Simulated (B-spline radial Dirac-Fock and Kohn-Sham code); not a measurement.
**K-line shifts caused by a second vacancy in Th⁴³⁺**

System: the Th⁴³⁺ ion, configuration [Kr] 4d10 4f1.

Level of theory: Dirac-Fock energy differences between relaxed states, corrected for Breit and QED terms; an atomic code on a B-spline grid. Each two-hole energy is an average over J within one jj subconfiguration, not an observable level; in light atoms, where LS coupling holds, the j-resolved values are not observed lines, and for a K spectator the Kα1 hypersatellite is nearly forbidden. Electron correlation is not included.

Lines without a spectator: Kα2 (K-L2) 89949.9 eV, Kα1 (K-L3) 93341.7 eV, Kβ3 (K-M2) 104831.1 eV, Kβ1 (K-M3) 105627.8 eV. Shifts in eV with one spectator hole (a dash: not computed, or left out as unreliable):

```tsv
spectator hole	Kα2	Kα1	Kβ3	Kβ1
K (1s)	+1348.1	+1508.2	+1765.2	+1804.6
L2 (2p1/2)	+188.3	+270.8	–	+475.7
L3 (2p3/2)	+110.7	+133.5	+304.2	–
M2 (3p1/2)	–	+47.2	+83.8	+100.6
M3 (3p3/2)	+19.24	–	+61.3	+65.0
M4 (3d3/2)	+5.91	+3.35	–	–
M5 (3d5/2)	-0.55	+5.23	–	–
```
